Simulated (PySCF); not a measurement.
Vertical ionisation energy: calculation against experiment

Level of theory: ωB97X-D3(BJ)/ma-def2-TZVP single points in PySCF, grid level 2; every species was optimised with PBE0-D3(BJ)/def2-SVP. The prefix ma- adds one diffuse s and one diffuse p function on all atoms but H.

| molecule | computed / eV | measured / eV | difference |
| --- | --- | --- | --- |
| `c1cc[nH]c1` (C4H5N) | 8.28 | 8.23 | 0.05 |
| methylketene, `CC=C=O` (C3H4O) | 9.08 | 8.95 | 0.13 |
| 1,1-dimethylsiletane, `C[Si]1(C)CCC1` (C5H12Si) | 9.49 | 9.40 | 0.09 |
| `FCc1ccccc1` (C7H7F) | 9.43 | 9.55 | -0.12 |
| 1-propanol, `CCCO` (C3H8O) | 10.49 | 10.51 | -0.02 |
| isobutyronitrile, `CC(C)C#N` (C4H7N) | 11.78 | 11.74 | 0.04 |

Measured values: NIST Chemistry WebBook, evaluated or the median of agreeing entries (photoelectron band maxima). Mean signed difference 0.03 eV, mean absolute 0.08 eV, over these rows.

**Question.** What do calculation and experiment give for methyl diselenide, `C[Se][Se]C` (C2H6Se2)?

**Answer.** Computed 8.70 eV, measured 8.56 eV.

Cost: 7 timed runs behind this (inputs of 8 to 18 atoms) took 4.6 to 67 min of wall time each (median 8.9 min), on one thread of various Arm Neoverse and Intel Xeon processors. The hosts were shared with other jobs, which can slow a run.
